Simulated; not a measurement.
One change: `C[Si@@H](O)[Si@H](O)Cl` becomes `C=C[Si@H](O)[Si@@H](O)Cl`.

PBE0-D4/def2-TZVP geometries, multiplicity 1. Each molecule was computed in one conformer, which needn't be the lowest.

| property | `C[Si@@H](O)[Si@H](O)Cl` |
| --- | --- |
| LUMO energy (PBE0/def2-TZVPP) / eV | -0.35 |
| size of the dipole moment (ωB97M-V/def2-TZVPP) / D | 3.03 |
| LUMO energy (B3LYP/def2-TZVPP) / eV | -0.56 |
| HOMO–LUMO gap (PBE0/def2-TZVPP) / eV | 7.30 |
| HOMO energy (ωB97M-V/def2-TZVPP) / eV | -9.70 |
| HOMO energy (PBE0/def2-TZVPP) / eV | -7.64 |

Task: What does the change do to each property? (An estimate is asked.)

Result: The calculation gave: 
| property | `C=C[Si@H](O)[Si@@H](O)Cl` | shift |
| --- | --- | --- |
| LUMO energy (PBE0/def2-TZVPP) / eV | -0.86 | -0.51 |
| size of the dipole moment (ωB97M-V/def2-TZVPP) / D | 1.22 | -1.81 |
| LUMO energy (B3LYP/def2-TZVPP) / eV | -1.06 | -0.50 |
| HOMO–LUMO gap (PBE0/def2-TZVPP) / eV | 6.69 | -0.61 |
| HOMO energy (ωB97M-V/def2-TZVPP) / eV | -9.63 | 0.07 |
| HOMO energy (PBE0/def2-TZVPP) / eV | -7.55 | 0.09 |

With PBE0 the HOMO rises by 0.09 eV and the LUMO falls by 0.51 eV, so the gap narrows by about 0.60 eV. PBE moves the HOMO by 0.09 eV and ωB97M-V by 0.07 eV. Dipoles are sizes alone; their direction can turn.

B3LYP here is the variant with VWN-RPA as its local correlation; programs differ in this.

Positive LUMOs are unbound, so they and the gaps depend on the basis.

Wall times of runs on species here (13 to 14 atoms): PBE0-D4/def2-TZVPP single point (2 runs), 1.9 to 4.9 s each; wB97M-V/def2-TZVPP single point (2 runs), 3.6 to 9.5 s each; PBE0-D4/def2-TZVP relaxation (2 runs), 37 to 96 s each. They ran on one NVIDIA H100 GPU, with 2 threads of AMD EPYC 7R13. The hosts and some GPUs were shared with other jobs. The program was a development build.
